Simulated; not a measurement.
Values are calculated unless marked as measured or tabulated.
All-electron atom: the thulium ion Tm4+ in [Xe] 4f11.

Code: a radial shooting solver on a logarithmic mesh with Libxc functionals. Model: Dirac Kohn-Sham, OLYP, spin-unpolarised, spherical densities, finite nucleus; open shells fill j = l - 1/2 first; Fermi nuclear charge, rms radius 5.2256 fm.

Energy parts (eV):
part                      energy
total                 -369594.88
kinetic                409165.84
electron-nucleus      -912504.34
Hartree                141637.33
exchange-correlation    -7893.71

Orbitals (lengths in bohr, moments of r in powers of bohr):
| orbital | occ. | eigenvalue (eV) | <r^2> |
|---|---|---|---|
| 1s1/2 | 2 | -59252.38 | 0.0005488 |
| 2s1/2 | 2 | -10043.74 | 0.008458 |
| 2p1/2 | 2 | -9577.562 | 0.006090 |
| 2p3/2 | 4 | -8597.748 | 0.007304 |
| 3s1/2 | 2 | -2302.591 | 0.05571 |
| 3p1/2 | 2 | -2097.227 | 0.05147 |
| 3p3/2 | 4 | -1890.248 | 0.05826 |
| 3d3/2 | 4 | -1539.789 | 0.04573 |
| 3d5/2 | 6 | -1494.497 | 0.04761 |
| 4s1/2 | 2 | -498.7838 | 0.2787 |
| 4p1/2 | 2 | -416.0529 | 0.2901 |
| 4p3/2 | 4 | -368.9710 | 0.3271 |
| 4d3/2 | 4 | -232.6666 | 0.3651 |
| 4d5/2 | 6 | -224.0300 | 0.3795 |
| 4f5/2 | 6 | -57.8828 | 0.6289 |
| 4f7/2 | 5 | -56.5228 | 0.6479 |
| 5s1/2 | 2 | -101.5228 | 1.563 |
| 5p1/2 | 2 | -77.5900 | 1.900 |
| 5p3/2 | 4 | -70.6888 | 2.163 |

The highest occupied level is 4f7/2 at -56.523 eV. Summed over all electrons, <r^2> = 29.75 bohr^2, which gives a Langevin (diamagnetic) susceptibility term of -23.6 x 10^-6 cm^3/mol. The electron density at the nucleus is 9.499e+05 e/bohr^3.

Timing: the calculation behind this took 0.19 s of wall time on one thread (processor not recorded).
